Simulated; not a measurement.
Fr XVIII, 70 electrons, occupied as [Xe] 4f14 5d2 (the NIST ground configuration).

All-electron calculation, Dirac Kohn-Sham, relativistic LDA (MacDonald-Vosko exchange, VWN5 correlation), spin-unpolarised, spherical densities, finite nucleus; open shells fill j = l - 1/2 first; Fermi nuclear charge, rms radius 5.6951 fm. Program: a radial shooting solver on a logarithmic mesh with Libxc functionals.

Energy parts (eV):
part                       energy
total                  -657280.72
kinetic                 779443.62
electron-nucleus      -1651754.15
Hartree                 224590.72
exchange-correlation     -9560.91

Orbitals (lengths in bohr, moments of r in powers of bohr):
orbital  occ.  eigenvalue (eV)  <1/r>  small-component weight
1s1/2       2        -100689.3  110.7                1.11e-01
2s1/2       2        -18711.41  27.68                2.59e-02
2p1/2       2        -18044.94  27.63                2.60e-02
2p3/2       4        -15179.01  21.30                2.25e-02
3s1/2       2        -4877.611  10.13                8.82e-03
3p1/2       2        -4571.265  10.05                8.79e-03
3p3/2       4        -3919.492  8.380                7.75e-03
3d3/2       4        -3418.707  8.291                7.65e-03
3d5/2       6        -3281.864  7.934                7.38e-03
4s1/2       2        -1435.542  4.344                3.14e-03
4p1/2       2        -1299.019  4.239                3.05e-03
4p3/2       4        -1132.750  3.660                2.65e-03
4d3/2       4        -910.4307  3.482                2.45e-03
4d5/2       6        -879.1313  3.357                2.35e-03
4f5/2       6        -586.6956  3.077                2.02e-03
4f7/2       8        -578.8700  3.030                1.98e-03
5s1/2       2        -539.9870  1.963                1.03e-03
5p1/2       2        -486.9149  1.870                9.61e-04
5p3/2       4        -445.2178  1.678                8.52e-04
5d3/2       2        -363.1004  1.517                7.25e-04
5d5/2       0        -355.9217  1.479                7.03e-04

The highest occupied level is 5d3/2 at -363.10 eV. Summed over all electrons, <r^2> = 13.12 bohr^2, which gives a Langevin (diamagnetic) susceptibility term of -10.4 x 10^-6 cm^3/mol. For comparison, the ionisation energy in NIST's Atomic Spectra Database is 375 eV (theoretical). In exact Kohn-Sham theory the highest level is minus the ionisation energy, but local and semilocal functionals leave it too shallow, through self-interaction and a potential that decays too fast; potentials with the right tail come closer. The density falls to 0.001 e/bohr^3 at r = 1.89 bohr.

Beside tabulated values, note that spin-unpolarised runs miss the spin-polarisation part of the exchange energy of open shells.

Time and hardware: the calculation behind this took 0.16 s of wall time on one thread (processor not recorded).
